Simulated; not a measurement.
Values are calculated unless marked as measured or tabulated.
Exchange energies: the exact (Fock) value of the Kohn-Sham orbitals and density-functional approximations, as 100 (|E| - |E exact|)/|E exact|, negative where the magnitude is too small. Species: Rf2+ [Rn] 5f14 7s2; Hs2+ [Rn] 5f14 6d5 7s1; Li+ [He]. Level of theory: non-relativistic Kohn-Sham, r2SCAN, spin-polarised, spherical densities, point nucleus; meta-GGA in the generalised Kohn-Sham scheme (a radial shooting solver on a logarithmic mesh with Libxc functionals). Every spin shell is full or empty, so the densities are truly spherical. Functionals are evaluated on that one density, not self-consistently.

| functional | Rf2+ | Hs2+ | Li+ |
|---|---|---|---|
| exact (hartree) | -527.523 | -561.068 | -1.64718 |
| LDA | -3.36 | -3.34 | -13.94 |
| RPBE | -0.22 | -0.26 | +0.26 |
| OPTX | +2.21 | +2.22 | -0.16 |
| SOGGA | -1.60 | -1.62 | -6.07 |
| B86b | -0.01 | -0.05 | -0.49 |
| EV93 | -0.55 | -0.60 | +4.52 |
| APBE | +0.21 | +0.16 | +0.14 |
| r2SCAN | -0.23 | -0.26 | +0.33 |

Run times: 3 timed runs behind this took 0.08 to 0.37 s of wall time each, on one thread (processor not recorded).
